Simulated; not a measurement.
`[NH2][Zn][SiH2]F`. Total charge 0; spin multiplicity 1.

```xyz
8

N     0.003   -1.870    1.502
Zn    0.000   -0.453    0.362
Si    0.039    1.472   -1.000
F    -0.370    1.081   -2.512
H     0.723   -2.575    1.462
H    -0.857   -2.294    1.815
H    -0.919    2.525   -0.557
H     1.381    2.115   -1.073
```

Q: What are the harmonic wavenumbers in cm⁻¹ at PBE0-D4/def2-TZVP (finite differences of forces, unscaled)? (Estimate.)

A: Computed: 63, 91, 110, 186, 260, 334, 440, 670, 670, 741, 841, 872, 944, 1555, 2194, 2199, 3583, 3678.

Q: Is this a minimum?

A: Yes, all 18 modes are real.

Q: Give the ideal-gas thermochemistry at 298.15 K and 1 bar (rigid rotor, harmonic oscillator; point group Cs, symmetry number 1).

A: Zero-point energy 116.2 kJ/mol; H(298) − E = 138.0 kJ/mol; entropy 359.1 J/(mol·K), of which translation 169.6, rotation 111.4, vibration 78.2; G(298) − E = 30.9 kJ/mol. Modes under 100 cm⁻¹ are hindered rotations or soft bends, so the harmonic entropy is rough.

Wall times of runs on this molecule (8 atoms): PBE0-D4/def2-TZVP relaxation, 37 s; PBE0-D4/def2-TZVP vibrational analysis, 82 s. They ran on 4 threads of Arm Neoverse V2. The hosts were shared, and the program was a development build.
